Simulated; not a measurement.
A set of 12 reactions (substitution), with CCSD(T)/CBS values in kJ/mol:

```tsv
reaction	ΔE
`CCCCC(C)C` + `OC(O)F` → `CCOC(O)F` + `CCC(C)C`	37.3
`C[Se][SiH](O)F` + `C=C1N[SiH2]1` → `C=C1[SiH2]N1C` + `O[SiH](F)[SeH]`	10.0
`C[S][In]([F])[F]` + `[SiH3]N[SiH3]` → `CN([SiH3])[SiH3]` + `[F][In]([F])[SH]`	25.0
`[CH3][GeH]([SiH3])[Cl]` + `[NH2][Sn][OH]` → `C[O][Sn][NH2]` + `[SiH3][GeH2][Cl]`	95.5
`OC(F)[SiH3]` + H₂Se → `FC([SiH3])[SeH]` + H₂O	-25.2
`BC(F)CCl` + HCl → `BC(F)Cl` + `CCl`	13.0
`CCCCOC` + `FB(Cl)[SeH]` → `C[Se]B(F)Cl` + `CCCOC`	-2.2
`C[SiH](F)F` + `CCCC(=O)O` → `CCCC(=O)OC` + `F[SiH2]F`	98.1
`CCOCC` + `SCc1ccccc1` → `CCSCc1ccccc1` + `CCO`	-33.5
`C=CN(C)[SiH3]` + `[OH][SnH3]` → `C[O][SnH3]` + `C=CN[SiH3]`	35.7
`FC[SiH2]I` + H–F → `FCF` + `[SiH3]I`	35.1
`BN(C)CF` + `N=CO` → `O/C=N/CF` + `BNC`	3.9
```

Gas-phase electronic energies from the program, PBE0-D4/def2-TZVP geometries. CCSD(T)/CBS adds triple-zeta CCSD(T) − MP2 to the extrapolated MP2 energy (def2 sets, frozen cores). This one scheme is used for every species. DFT in def2-TZVPP. B3LYP here is the variant with VWN-RPA as its local correlation; programs differ in this. Elements past krypton have def2 core potentials. For Ge, I, In, Se, Sn outer-core shells are correlated without core-valence functions, which leaves a few kJ/mol of doubt a bond. Scalar relativity is left out up to krypton. Each species was taken in one conformer, which may not be the lowest. Close contacts that the SMILES don't draw, and that count in the energies: Cl···B 2.15 Å in `BC(F)Cl`.

(1) Give the mean, mean absolute and largest difference (level minus CCSD(T)/CBS, kJ/mol) for: r2SCAN-D4, B3LYP-D4, ωB97X-V, ωB97M-V, B2PLYP, HF/def2-TZVPP, MP2/def2-TZVPP, CCSD/def2-TZVPP, CCSD(T)/def2-TZVPP, HF/def2-QZVPP, MP2/def2-QZVPP, SCS-MP2/def2-QZVPP, HF/CBS(def2), MP2/CBS(def2). (An estimate is asked.)

The largest T1 diagnostic in the set is 0.017, for `C[O][Sn][NH2]` (customary mark 0.02).

CCSD(T)/CBS is a level of theory with its own doubt, and the functionals carry their triple-zeta basis error, so these figures describe this set and don't rank the functionals.

## Answers

(1) The calculation gave: 
| level | mean | mean absolute | largest |
| --- | --- | --- | --- |
| r2SCAN-D4 | -2.7 | 5.7 | -14.2 |
| B3LYP-D4 | -3.6 | 6.2 | -11.0 |
| ωB97X-V | -2.1 | 5.9 | 15.5 |
| ωB97M-V | -1.1 | 4.2 | 11.7 |
| B2PLYP | -2.3 | 5.8 | -13.9 |
| HF/def2-TZVPP | -2.1 | 15.1 | -35.3 |
| MP2/def2-TZVPP | 0.1 | 3.1 | 6.8 |
| CCSD/def2-TZVPP | -0.2 | 4.5 | -11.0 |
| CCSD(T)/def2-TZVPP | -0.9 | 2.8 | -8.7 |
| HF/def2-QZVPP | -2.3 | 15.2 | -34.7 |
| MP2/def2-QZVPP | 0.6 | 4.0 | -7.9 |
| SCS-MP2/def2-QZVPP | -0.7 | 1.2 | -4.3 |
| HF/CBS(def2) | -2.3 | 15.2 | -34.6 |
| MP2/CBS(def2) | 1.0 | 5.1 | -9.6 |

Wall times of runs on species here (2 to 23 atoms): PBE0-D4/def2-TZVPP single point (48 runs), 0.15 to 21 s each on 2 to 5 threads, plus one NVIDIA H100 GPU for 8 of the runs; B97M-V/def2-TZVPP single point (41 runs), 0.45 to 20 s each on 2 to 5 threads, plus one NVIDIA H100 GPU for 5 of the runs; MP2/def2-QZVPP single point (36 runs), 2.7 to 39 s each on 2 to 5 threads, plus one NVIDIA H100 GPU for 8 of the runs; PBE0-D4/def2-TZVP vibrational analysis (37 runs), 0.8 s to 3.8 min each on 2 to 4 threads, plus one NVIDIA H100 GPU for 2 of the runs. They ran on various AMD EPYC, Arm Neoverse and Intel Xeon processors (where recorded). Some hosts and some GPUs were shared, so the times are rough. The program was a development build.
